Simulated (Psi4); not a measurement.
C₃H₁₂AsIn, charge +1, doublet, geometry from GFN2-xTB (such geometries of metal compounds can be far from the true shape) (a state made from the parent by changing its charge; the spin is typed, not shown lowest) (all electrons, no relativity); Psi4 1.11 with CAM-B3LYP/STO-3G.

Psi4 was given this input:
```
memory 2 GB

molecule {
1 2
In   -0.01769784    0.36759363    0.89775129
C     2.18799080    1.16977293    0.70122461
H     2.76210586    0.42379118    1.23999753
H     2.22758861    2.15105131    1.16173724
H     2.39608785    1.18612194   -0.36408780
C    -0.98582131   -1.25084585    2.09430197
H    -1.95685272   -1.46855813    1.64932627
H    -1.10815503   -0.91613224    3.12349966
H    -0.34276915   -2.13023535    2.05762486
C    -0.68393802    2.39536661   -0.09689251
H    -0.51177652    3.17973777    0.63233389
H    -1.73740560    2.22377920   -0.29208272
H    -0.09121499    2.51145826   -0.99882864
As   -0.10355377   -1.05252541   -1.83875029
H     0.55474527   -2.35296501   -2.13200987
H     0.36386285   -0.46921095   -3.12825232
H    -1.38113689   -1.50334922   -2.45211569
}

set {
  basis sto-3g
  reference uks
  scf_type cd
  cholesky_tolerance 1e-6
}

energy('cam-b3lyp')
print_variables()
```

Q: Write the output that Psi4 gives for this input, abridged.

A: 
```
   => Loading Basis Set <=

    Name: STO-3G
    Role: ORBITAL
    Keyword: BASIS

Traceback (most recent call last):
  File "psi4", line 375, in <module>
  File "<string>", line 40, in <module>
  File "site-packages/psi4/driver/driver.py", line 533, in energy
  File "site-packages/psi4/driver/procrouting/proc.py", line 2760, in run_scf
  File "site-packages/psi4/driver/procrouting/proc.py", line 1939, in scf_helper
  File "site-packages/psi4/driver/procrouting/proc.py", line 1433, in scf_wavefunction_factory
  File "site-packages/psi4/driver/procrouting/proc.py", line 1397, in build_functional_and_disp
  File "site-packages/psi4/driver/procrouting/dft/superfunctionals.py", line 135, in build_superfunctional

psi4.driver.p4util.exceptions.ValidationError: SCF: SCF_TYPE (CD) not supported for range-separated functionals, plese use SCF_TYPE = 'DF' to automatically select the correct JK build.

Printing out the relevant lines from the Psithon --> Python processed input file:
    core.IO.set_default_namespace("")
    core.set_global_option("BASIS", "sto-3g")
    core.set_global_option("REFERENCE", "uks")
    core.set_global_option("SCF_TYPE", "cd")
    core.set_global_option("CHOLESKY_TOLERANCE", 1e-6)
--> energy('cam-b3lyp')
    print_variables()

!----------------------------------------------------------------------------------!
!                                                                                  !
!  SCF: SCF_TYPE (CD) not supported for range-separated functionals, plese use     !
!     SCF_TYPE = 'DF' to automatically select the correct JK build.                !
!                                                                                  !
!----------------------------------------------------------------------------------!
```

The program refused the input.
